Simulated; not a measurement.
`CCB(C)O` and `CB(O)[SeH]` differ in one atom or group.

PBE0-D4/def2-TZVP geometries, multiplicity 1. Each molecule was computed in one conformer, which needn't be the lowest.

Scalar relativity is left out up to krypton. Spin–orbit coupling is left out; it splits and shifts lone-pair levels of the heavy atoms by tenths of an eV.

| property | `CCB(C)O` |
| --- | --- |
| HOMO energy (PBE/def2-TZVPP) / eV | -6.71 |
| HOMO–LUMO gap (PBE/def2-TZVPP) / eV | 6.40 |
| LUMO energy (B3LYP/def2-TZVPP) / eV | 0.37 |
| HOMO–LUMO gap (ωB97M-V/def2-TZVPP) / eV | 12.44 |
| LUMO energy (PBE0/def2-TZVPP) / eV | 0.70 |
| LUMO energy (PBE/def2-TZVPP) / eV | -0.31 |

Problem. Give the same properties after the change, and the shifts. (Estimate.)

Solution. Computed: 
```json
{"property": "HOMO energy (PBE/def2-TZVPP) / eV", "`CB(O)[SeH]`": "-5.91", "shift": "0.80"}
{"property": "HOMO–LUMO gap (PBE/def2-TZVPP) / eV", "`CB(O)[SeH]`": "5.17", "shift": "-1.23"}
{"property": "LUMO energy (B3LYP/def2-TZVPP) / eV", "`CB(O)[SeH]`": "0.02", "shift": "-0.35"}
{"property": "HOMO–LUMO gap (ωB97M-V/def2-TZVPP) / eV", "`CB(O)[SeH]`": "10.99", "shift": "-1.45"}
{"property": "LUMO energy (PBE0/def2-TZVPP) / eV", "`CB(O)[SeH]`": "0.23", "shift": "-0.47"}
{"property": "LUMO energy (PBE/def2-TZVPP) / eV", "`CB(O)[SeH]`": "-0.73", "shift": "-0.42"}
```

With PBE0 the HOMO rises by 1.10 eV and the LUMO falls by 0.47 eV, so the gap narrows by about 1.57 eV. PBE moves the HOMO by 0.80 eV and ωB97M-V by 1.26 eV. The zero-point energy changes by -149.8 kJ/mol with -15 modes.

B3LYP here is the variant with VWN-RPA as its local correlation; programs differ in this.

Positive LUMOs are unbound, so they and the gaps depend on the basis.

Wall-clock times of runs on species here (9 to 14 atoms): PBE0-D4/def2-TZVPP single point (2 runs), 2.3 to 3 s each; B97M-V/def2-TZVPP single point (2 runs), 7.5 to 9.5 s each; wB97M-V/def2-TZVPP single point (2 runs), 9.5 to 12 s each; PBE0-D4/def2-TZVP relaxation (2 runs), 35 to 42 s each; PBE0-D4/def2-TZVP vibrational analysis (2 runs), 97 s to 3.1 min each. They ran on 4 threads of Arm Neoverse V1 or Arm Neoverse V2. The hosts were shared, and the program was a development build.
